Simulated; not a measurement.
`[CH3][Sn]([F])([F])[Br]` → `[CH3]`• + `[F][Sn]([F])[Br]`• at 600 K and 1 bar (homolysis of the C–Sn bond).

Calculated with an electronic-structure code (gas phase, PBE0-D4/def2-TZVP geometries, no zero-point term in ΔE). CCSD(T)/CBS is the MP2 limit (def2-TZVPP, def2-QZVPP) plus CCSD(T) − MP2 in def2-TZVPP, frozen cores. This one scheme is used for every species. No spin–orbit coupling; open shells (•) take unrestricted orbitals. def2 core potentials past Kr. For Br, Sn outer-core shells are correlated without core-valence functions, which leaves a few kJ/mol of doubt a bond. Scalar relativity is left out up to krypton.

```csv
species,CCSD(T)/CBS energy (Eh),H − E (kJ/mol),S (J/(mol·K))
`[CH3][Sn]([F])([F])[Br]`,-3026.91793,168.9,481.6
`[CH3]`•,-39.78218,101.9,224.9
`[F][Sn]([F])[Br]`•,-2987.01357,51.9,403.3
```

H − E and S are ideal-gas, rigid-rotor, harmonic terms from PBE0-D4/def2-TZVP, with the whole ground term of open shells counted as degenerate. 1 Eh = 2625.50 kJ/mol, R = 8.31446 J/(mol·K).

Question: By hand: ΔE, ΔH, ΔS and ΔG.

Answer: ΔE = (-39.78218) + (-2987.01357) − (-3026.91793) = 0.12218 Eh = 320.8 kJ/mol. Δ(H − E) = 101.9 + 51.9 − 168.9 = -15.1, so ΔH = 305.7 kJ/mol. ΔS = 224.9 + 403.3 − 481.6 = 146.6 J/(mol·K). ΔG = 305.7 − 600 × (146.6)/1000 = 217.7 kJ/mol.

Question: By hand: the equilibrium constant, and the temperature at which ΔG would vanish if ΔH and ΔS stayed fixed.

Answer: log₁₀ K = −ΔG/(RT ln 10) = -19.0. ΔG = 0 at ΔH/ΔS = 2085 K.

The number of gas molecules changes by +1, which sets the sign of ΔS. A doubt of 5 kJ/mol in ΔE shifts log₁₀ K by 0.4 here. Modes under 60 cm⁻¹, often nearly free rotors, make the harmonic entropy too high. These are equilibria of isolated gas molecules and say nothing of rates. Largest T1 diagnostic: 0.016 (customary marks: 0.02 for closed shells, 0.045 for open ones).

Wall-clock times of runs on species here (4 to 8 atoms): PBE0-D4/def2-TZVPP single point (3 runs), 0.35 to 3.4 s each on 2 to 4 threads; MP2/def2-QZVPP single point (2 runs), 12 to 22 s each on 4 threads; PBE0-D4/def2-TZVP relaxation (3 runs), 1.4 to 25 s each on 2 to 4 threads; CCSD(T)/def2-TZVPP single point (3 runs), 1.1 s to 5.5 min each on 2 to 4 threads. They ran on AMD EPYC 7B13 or Arm Neoverse V2 (where recorded). Some hosts were shared, and the program was a development build.
